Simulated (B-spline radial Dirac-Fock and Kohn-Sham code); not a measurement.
X-ray form factors of radon in several charge states

The computed values come from a radial B-spline solver: Dirac-Fock orbitals of the configuration average with a finite nucleus.

Configurations: Rn⁴⁷⁺ [Kr] 4d3; Rn⁴⁸⁺ [Kr] 4d2; Rn⁵⁰⁺ [Ar] 3d10 4s2 4p6; Rn⁵¹⁺ [Ar] 3d10 4s2 4p5; Rn⁵³⁺ [Ar] 3d10 4s2 4p3. The first column is f₀ of Rn⁴⁷⁺, the others are differences from it.

```
s (Å⁻¹)   Rn⁴⁷⁺  Δ Rn⁴⁸⁺  Δ Rn⁵⁰⁺  Δ Rn⁵¹⁺  Δ Rn⁵³⁺
      0  39.000   -1.000   -3.000   -4.000   -6.000
    0.1  38.857   -0.989   -2.969   -3.959   -5.940
    0.2  38.435   -0.958   -2.878   -3.839   -5.762
    0.3  37.748   -0.908   -2.731   -3.644   -5.476
    0.4  36.822   -0.842   -2.536   -3.387   -5.096
    0.5  35.691   -0.763   -2.302   -3.078   -4.639
    0.7  32.967   -0.581   -1.766   -2.366   -3.583
    0.9  29.909   -0.395   -1.212   -1.629   -2.483
    1.1  26.827   -0.231   -0.721   -0.971   -1.493
    1.4  22.646   -0.060   -0.199   -0.268   -0.421
```
